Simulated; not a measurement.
A set of 12 reactions (ligand exchange), with CCSD(T)/CBS values in kJ/mol:

```json
{"reaction": "`C[SiH2][Se]C` + H₂S → `C[Se][SiH2]S` + CH₄", "ΔE": "-69.0"}
{"reaction": "`C[N](C)[Al]([SH])[Br]` + H–F → `[F][Al]([SH])[Br]` + `CNC`", "ΔE": "-83.6"}
{"reaction": "`CC[SiH2]C#N` + PH₃ → `N#C[SiH2]P` + `CC`", "ΔE": "-20.5"}
{"reaction": "`[OH][MgH]` + CH₃SH → `C[S][MgH]` + H₂O", "ΔE": "8.8"}
{"reaction": "`C[O][SnH2][SeH]` + H₂S → `C[O][SnH2][SH]` + H₂Se", "ΔE": "25.7"}
{"reaction": "`C[Si](F)(Cl)[SeH]` + CH₃OH → `CO[Si](C)(F)[SeH]` + HCl", "ΔE": "-7.8"}
{"reaction": "`N[SiH](F)[O][SbH2]` + `N[SiH](O)O` → `N[Si@H](F)O[Si@@H](N)O` + `[OH][SbH2]`", "ΔE": "-3.5"}
{"reaction": "`FB(F)OP` + H₂Se → `P[SeH]` + `OB(F)F`", "ΔE": "-46.1"}
{"reaction": "`C[SiH2][SiH2][SeH]` + `NCF` → `C[SiH2]NCF` + `[SiH3][SeH]`", "ΔE": "-39.5"}
{"reaction": "`F[SiH](F)[NH][GeH3]` + HCl → `F[SiH](Cl)[NH][GeH3]` + H–F", "ΔE": "47.7"}
{"reaction": "`[CH3][GeH2][B](O)O` + `FC(F)(F)[SeH]` → `OB(O)[Se]C(F)(F)F` + `[CH3][GeH3]`", "ΔE": "-75.8"}
{"reaction": "`C[O][Zn][OH]` + H₂S → `[OH][Zn][SH]` + CH₃OH", "ΔE": "-70.5"}
```

Calculated with an electronic-structure code (gas phase, PBE0-D4/def2-TZVP geometries, no zero-point term in ΔE). CCSD(T)/CBS is the MP2 limit (def2-TZVPP, def2-QZVPP) plus CCSD(T) − MP2 in def2-TZVPP, frozen cores. This one scheme is used for every species. DFT in def2-TZVPP. Elements past krypton have def2 core potentials. For Br, Ge, Mg, Sb, Se, Sn outer-core shells are correlated without core-valence functions, which leaves a few kJ/mol of doubt a bond. Scalar relativity is left out up to krypton. One conformer a species, not always the lowest.

(1) Give the mean, mean absolute and largest difference (level minus CCSD(T)/CBS, kJ/mol) for: PBE-D4, ωB97X-V, ωB97M-V, PBE, r2SCAN, HF/def2-TZVPP, MP2/def2-TZVPP, CCSD/def2-TZVPP, CCSD(T)/def2-TZVPP, HF/def2-QZVPP, MP2/def2-QZVPP, HF/CBS(def2), MP2/CBS(def2), CCSD/CBS(def2). (An estimate is asked.)

The largest T1 diagnostic in the set is 0.017, for `C[O][Zn][OH]` (customary mark 0.02).

CCSD(T)/CBS is a level of theory with its own doubt, and the functionals carry their triple-zeta basis error, so these figures describe this set and don't rank the functionals.

Results:

(1) The program gave:
| level | mean | mean absolute | largest |
| --- | --- | --- | --- |
| PBE-D4 | 0.0 | 6.0 | 20.1 |
| ωB97X-V | 0.6 | 2.7 | 6.9 |
| ωB97M-V | 0.0 | 2.6 | 5.8 |
| PBE | -0.2 | 6.6 | 18.6 |
| r2SCAN | -1.1 | 3.5 | -9.6 |
| HF/def2-TZVPP | -2.4 | 8.8 | -27.3 |
| MP2/def2-TZVPP | -0.4 | 2.9 | -6.3 |
| CCSD/def2-TZVPP | 1.0 | 3.6 | 7.1 |
| CCSD(T)/def2-TZVPP | 0.9 | 2.8 | 6.2 |
| HF/def2-QZVPP | -2.2 | 9.7 | -29.6 |
| MP2/def2-QZVPP | -0.8 | 2.9 | -6.3 |
| HF/CBS(def2) | -2.2 | 9.9 | -29.9 |
| MP2/CBS(def2) | -1.3 | 3.5 | -5.9 |
| CCSD/CBS(def2) | 0.1 | 1.6 | -4.6 |

Wall times of runs on species here (2 to 14 atoms): PBE-D4/def2-TZVPP single point (42 runs), 0.2 to 13 s each on 2 to 4 threads, plus one NVIDIA H100 GPU for 4 of the runs; B97M-V/def2-TZVPP single point (32 runs), 0.45 to 29 s each on 2 to 4 threads; wB97M-V/def2-TZVPP single point (42 runs), 0.55 to 44 s each on 2 to 4 threads, plus one NVIDIA H100 GPU for 4 of the runs; CCSD(T)/def2-QZVPP single point (15 runs), 0.75 s to 4.8 min each on 2 to 4 threads, plus one NVIDIA H100 GPU for 3 of the runs; MP2/def2-QZVPP single point (25 runs), 4.1 to 46 s each on 2 to 4 threads, plus one NVIDIA H100 GPU for 6 of the runs; PBE0-D4/def2-TZVP vibrational analysis (31 runs), 0.8 s to 7.6 min each on 2 to 4 threads. They ran on various AMD EPYC, Arm Neoverse and Intel Xeon processors (where recorded). Some hosts and some GPUs were shared, so the times are rough. The program was a development build.
